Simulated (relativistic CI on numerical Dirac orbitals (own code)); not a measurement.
Computed by Dirac-Coulomb-Breit CI, orbitals from a KLI potential per configuration, model QED (radiative potential, 1s self-energy scaled to tabulated hydrogen-like ionisation energies), unscaled Slater integrals (own radial code, finite nucleus).

The strongest absorption lines from the ground level of an ion, among the configurations computed and to levels below about 12200 eV (vacuum wavelength in nm, gf): 0.10190 (0.026), 0.10363 (0.031), 0.11590 (0.049), 0.11989 (0.071), 0.15559 (0.12), 0.17088 (0.27), 0.61607 (0.96), 4.6245 (0.055).

**Question.** Which ion is it?
A. Mc¹⁰⁴⁺
B. Fr⁷⁶⁺
C. Md⁹⁰⁺
D. Md⁸⁸⁺

**Answer.** C. Md⁹⁰⁺ has 11 electrons and the ground level 3s ²S1/2; the strongest line goes to 3p ²P°3/2. The pattern of lines fixes the number of electrons, and along that sequence the line energies rise steadily with the charge (about as its square where n changes within one kind of shell, about linearly where n is kept but much faster in heavy ions where fine structure, which grows about as Z⁴, sets the gap, and irregularly where shells cross), which fixes Z. Configurations outside the model, such as inner-shell arrays, can give stronger lines. At this charge energies of transitions that change n are usually good to better than 1 %, and those within a shell (Δn = 0) to a few per cent.

Timing: the run behind this needed 0.54 s (wall time) on one thread (processor not recorded).
